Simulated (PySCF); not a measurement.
# Two-component Hartree-Fock for Pa⁵⁰⁺ (protactinium, charge +50)

Start: [Kr] 4d5; 4d3/2 filled at m_j = -3/2, -1/2, +1/2, +3/2; 4d5/2 filled at m_j = +5/2. Calculated with PySCF 2.14 in an even-tempered Gaussian basis (16 s from 7.4 bohr⁻², ratio 2.8; 14 p from 9.6 bohr⁻², ratio 2.8; 9 d from 9.6 bohr⁻², ratio 2.8; 3 f from 38 bohr⁻², ratio 3): generalised Hartree-Fock with the X2C-1e Hamiltonian and a Gaussian nucleus; one run each with spin-orbit coupling (SO) switched off, then screened by Boettger's factors.

| spinor shell | electrons | ε, spin-free (eV) | ε, screened SO (eV) | weight of nominal j (screened SO) | rms radius, screened SO (bohr) |
| --- | --- | --- | --- | --- | --- |
| 1s1/2 | 2 | -115838.5 | -115760.5 | 1.000 | 0.0155 |
| 2s1/2 | 2 | -23806.4 | -23779.2 | 1.000 | 0.0629 |
| 2p1/2 | 2 | -20326.1 | -22996.3 | 1.000 | 0.0527 |
| 2p3/2 | 4 | -20326.1 | -19361.1 | 1.000 | 0.0621 |
| 3s1/2 | 2 | -7896.0 | -7885.3 | 1.000 | 0.159 |
| 3p1/2 | 2 | -6904.4 | -7535.3 | 1.000 | 0.151 |
| 3d3/2 | 4 | -6025.0 | -6130.5 | 1.000 | 0.146 |
| 3d5/2 | 6 | -6025.0 | -5945.0 | 1.000 | 0.151 |
| 4s1/2 | 2 | -3562.8 | -3558.5 | 1.000 | 0.331 |
| 4p1/2 | 2 | -3198.8 | -3414.1 | 1.000 | 0.327 |
| 4p3/2 | 4 | -3198.8 | -3115.2 | 1.000 | 0.359 |
| 4d3/2 | 4 | -2874.4 | -2897.7 | 0.998 | 0.340 |
| 4d5/2 | 1 | -2874.4 | -2838.7 | 1.000 | 0.348 |

(1) Where does 3p3/2 lie, and what is the 3p spin-orbit splitting (screened SO)?

```csv
quantity,spin-free,screened SO
E (hartree),-25389.77459,-25471.49250
M_J,5/2,5/2
⟨J²⟩,8.750,8.752
⟨L²⟩,0.000,7.027
⟨S²⟩,8.750,2.785
```

Each row is a mean over spinors that exchange with the open shell spreads, by up to 20.144 eV (4p3/2).

Breit and QED terms are absent; they matter most for the inner s and p1/2 levels.

Densities and radii are taken from the X2C orbitals without a picture-change correction, which distorts them close to the nucleus.

Without spin-orbit coupling the j labels of p, d and f shells carry no meaning; the spin-free column gives the mean over the occupied spinors of each nl shell.

Results:

(1) At -6666.3 eV, 868.98 eV above 3p1/2.

Timing: of two timed runs behind this, the shorter needed 4.7 s of wall time and the longer 13 s, on one thread of AMD EPYC 9R45. The hosts were shared, so the times are rough. Work shared with other runs, such as the integrals, isn't counted.
